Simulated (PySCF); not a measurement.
**Finite-field polarisability of Kr⁺ (krypton, charge +1)**

[Ar] 3d10 4s2 4p5, 2P determinant. All numbers are calculated (PySCF 2.14, the non-relativistic Hamiltonian (point nucleus), in def2-TZVPPD (7s6p5d1f, 57 functions)). Frozen: [Ar] 3d10. Energy changes in a uniform field (μhartree):

```tsv
axis	F (au)	HF	MP2	CCSD	CCSD(T)
x	0.0044	-100.179	-99.872	-99.630	-99.647
x	0.0088	-400.751	-399.527	-398.559	-398.628
y	0.0043	-99.604	-99.746	-99.536	-99.637
y	0.0086	-398.488	-399.062	-398.223	-398.627
```

By symmetry the remaining axis equals y.

(1) Derive α along x at CCSD(T) from the two fields.

(2) And the mean polarisability at each level?

## Answers

(1) With ΔE = −αF²/2 − γF⁴/24, α = −(16 ΔE(F) − ΔE(2F))/(6F²) = 10.29 bohr³.

(2) The components xx, yy, zz at CCSD(T) are 10.29, 10.78, 10.78, the third axis being equal by symmetry to one of the two computed. Means: HF 10.63, MP2 10.63, CCSD 10.61, CCSD(T) 10.62 bohr³.
